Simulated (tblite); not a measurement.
Q: What does the GFN2-xTB structure of `[H]/N=C1\C[C@H](CC)[C]1C` [radical] look like in three dimensions? (Doublet state.)

A: 
Z-matrix in Å and degrees, rows numbered from 1:
```
C 
C   1  1.5234
C   2  1.5297  1  111.67
C   3  1.5497  2  116.40  1    73.67
C   4  1.5287  3   86.86  2   118.64
N   5  1.2810  4  136.69  3   179.07
C   5  1.4075  4   92.02  3    -0.55
C   7  1.4700  3  132.41  2    59.67
H   1  1.0874  2  110.69  3   -58.53
H   1  1.0880  2  110.50  3    61.45
H   1  1.0875  2  110.46  3  -178.58
H   2  1.0924  1  109.59  3  -120.64
H   2  1.0924  1  109.88  3   121.00
H   3  1.0958  2  108.73  1   -55.79
H   4  1.0887  3  114.57  2     3.49
H   4  1.0887  3  115.44  2  -125.10
H   6  1.0172  5  114.11  4     0.23
H   8  1.0866  7  109.84  3   175.54
H   8  1.0931  7  110.49  3   -64.14
H   8  1.0920  7  110.71  3    54.16
```

Of the pairs four or more bonds apart, C4···H9 is among the closest relative to their van der Waals radii: 2.93 Å, 101 % of the sum of Bondi's values. C5 (carbon bonded to 2 C and N) is planar (angles 136.7°, 131.3° and 92.0°, sum 360.0°, 0.00 Å off the plane of its three neighbours). The 7 C–C bonds span 1.407 Å (C5–C7, drawn single in one of several resonance forms) to 1.550 Å (C3–C4, drawn single), a spread of 0.143 Å. C7 (carbon bonded to 3 C) is planar (angles 134.2°, 132.4° and 93.4°, sum 360.0°, 0.01 Å off the plane of its three neighbours).

Computed geometry: GFN2-xTB, gas phase. This method treats the open shell by occupation alone, without spin polarisation.

Point group: C1 (no symmetry element, even within 0.4 Å). Its GFN2-xTB frequencies are all real (lowest 61 cm⁻¹). Torsions: C1–C2–C3–C4 74°.

The run took 0.71 s of wall time on an Arm Neoverse V2 with one thread, on a shared host. This is the geometry optimisation.

One conformer stands for the species.
